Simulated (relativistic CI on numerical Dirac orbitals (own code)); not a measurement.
# Fl XXXVII: q coefficients and field-shift factors

Calculated at this level of theory: Dirac-Coulomb-Breit CI, KLI orbitals optimised for each configuration, derivatives by finite differences, unscaled Slater integrals, QED left out (own radial code, finite nucleus).

Configurations in the expansion (outside the closed core [Kr] 4d10 4f14 5s2): 5p6 5d10, 5p6 5d9 5f, 5p6 5d9 6s, 5p5 5d10 5f, 5p6 5d9 6p. Double excitations out of closed p, d and f shells are left out; levels of such configurations are missing from the list, as are those of other unlisted configurations, and high levels can miss mixing partners.

With x = (α/α₀)² − 1 an excitation energy changes as ω = ω₀ + qx; K = 2q/ω₀ is the relative enhancement. Terms are leading LS components, so labels can repeat. The field-shift factor is F = δν/δ⟨r²⟩ for the transition from the lowest level.

Lowest level 5p6 5d10 1S_0.

| Level | ω₀ (cm⁻¹) | q (cm⁻¹) | K | F (GHz/fm²) |
| --- | --- | --- | --- | --- |
| 5p6 5d9 5f 3P°_0 | 1656837 | -10090 | -0.0122 | 351 |
| 5p6 5d9 5f 3P°_1 | 1680427 | -5053 | -0.00601 | 358 |
| 5p6 5d9 5f 3H°_5 | 1708402 | -11280 | -0.0132 | 357 |
| 5p6 5d9 5f 3D°_2 | 1711671 | -9269 | -0.0108 | 361 |
| 5p6 5d9 5f 3F°_3 | 1731000 | -10110 | -0.0117 | 362 |
| 5p6 5d9 5f 3G°_4 | 1734972 | -11080 | -0.0128 | 360 |
| 5p6 5d9 5f 3H°_6 | 1778868 | 61080 | 0.0687 | 412 |
| 5p6 5d9 5f 1D°_2 | 1785602 | 61390 | 0.0688 | 413 |
| 5p6 5d9 5f 3F°_4 | 1812367 | 60960 | 0.0673 | 416 |
| 5p6 5d9 5f 3G°_5 | 1825108 | 60400 | 0.0662 | 417 |
| 5p6 5d9 5f 3D°_3 | 1832551 | 59850 | 0.0653 | 418 |
| 5p6 5d9 5f 3D°_1 | 1893347 | 134800 | 0.142 | 450 |
| 5p6 5d9 6s 3D_3 | 2025072 | -2.049e+06 | -2.02 | 16300 |
| 5p6 5d9 5f 3H°_4 | 2032305 | 322700 | 0.318 | 519 |
| 5p6 5d9 6s 1D_2 | 2038639 | -2.033e+06 | -1.99 | 16200 |
| 5p6 5d9 5f 3F°_2 | 2046110 | 323900 | 0.317 | 524 |
| 5p6 5d9 5f 3G°_3 | 2082559 | 323500 | 0.311 | 525 |
| 5p6 5d9 5f 3D°_2 | 2106249 | 392200 | 0.372 | 574 |
| 5p6 5d9 5f 3H°_5 | 2129117 | 395400 | 0.371 | 577 |
| 5p6 5d9 5f 3F°_3 | 2148242 | 393000 | 0.366 | 580 |
| 5p6 5d9 5f 3G°_4 | 2153484 | 395600 | 0.367 | 580 |
| 5p6 5d9 5f 1P°_1 | 2339780 | 200100 | 0.171 | 615 |
| 5p6 5d9 6s 3D_1 | 2358748 | -1.712e+06 | -1.45 | 16500 |

At this charge energies of transitions that change n are usually good to better than 1 %, and those within a shell (Δn = 0) to a few per cent.
